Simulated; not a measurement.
Reactions of CH$_{6}$OSi$_{2}$, SMILES `O=C[SiH2][SiH3]`.

Program: an electronic-structure code. Geometries: PBE0-D4/def2-TZVP. ΔE: electronic, gas phase. CCSD(T)/CBS adds triple-zeta CCSD(T) − MP2 to the extrapolated MP2 energy (def2 sets, frozen cores). This one scheme is used for every species. Double bonds are as drawn, so ΔE can hold a change between cis and trans. DFT in def2-TZVPP. For Br outer-core shells are correlated without core-valence functions, which leaves a few kJ/mol of doubt a bond. Scalar relativity is left out up to krypton. One conformer a species, not always the lowest.

```tsv
reaction	CCSD(T)/CBS(def2) (kcal/mol)
`O=C[SiH2][SiH3]` + HCl → `O=C[SiH2]Cl` + SiH₄	-22.1
`O=C[SiH2][SiH3]` + `C[SiH](S)O[SiH3]` → `[SiH3]O[SiH2][SiH3]` + `C[SiH](S)C=O`	4.7
`O=C[SiH2][SiH3]` + NH₃ → `N[SiH2]C=O` + SiH₄	?
`O=C[SiH2][SiH3]` → `C1[SiH2]O[SiH2]1`	?
`O=C[SiH2][SiH3]` + `CSS` → `CSS[SiH2][SiH3]` + `C=O`	-19.3
`O=C[SiH2][SiH3]` + `N[SiH2]C(O)F` → `N[SiH2]C=O` + `OC(F)[SiH2][SiH3]`	1.9
`O=C[SiH2][SiH3]` + `O/C=N/[SiH3]` → `[SiH3]/N=C\[SiH2][SiH3]` + `O=CO`	-6.0
`O=C[SiH2][SiH3]` + `[SiH3][SiH3]` → `O=C[SiH2][SiH2][SiH3]` + SiH₄	-2.6
`O=C[SiH2][SiH3]` + `O[SiH2]S` → `O[SiH2]S[SiH2][SiH3]` + `C=O`	-19.3
`O=C[SiH2][SiH3]` + `FC1(Br)C=C1` → `FC1([SiH3])C=C1` + `O=C[SiH2]Br`	?
```

Task: Fill in the missing values. (An estimate is asked.)

Result: The calculation gave: `O=C[SiH2][SiH3]` + NH₃ → `N[SiH2]C=O` + SiH₄: -11.4 kcal/mol; `O=C[SiH2][SiH3]` → `C1[SiH2]O[SiH2]1`: -77.4 kcal/mol; `O=C[SiH2][SiH3]` + `FC1(Br)C=C1` → `FC1([SiH3])C=C1` + `O=C[SiH2]Br`: -32.3 kcal/mol.

Largest T1 diagnostic: 0.016, for `O=CO`.

Wall times of runs on species here (2 to 14 atoms): PBE0-D4/def2-TZVPP single point (25 runs), 0.2 to 6.5 s each; PBE0-D4/def2-TZVP relaxation (25 runs), 0.65 s to 6.5 min each; CCSD(T)/def2-TZVPP single point (25 runs), 0.25 s to 16 min each; PBE0-D4/def2-TZVP vibrational analysis (16 runs), 1.5 s to 3.5 min each. They ran on 2 to 4 threads of various AMD EPYC and Arm Neoverse processors (where recorded). Some hosts were shared with other jobs. The program was a development build.
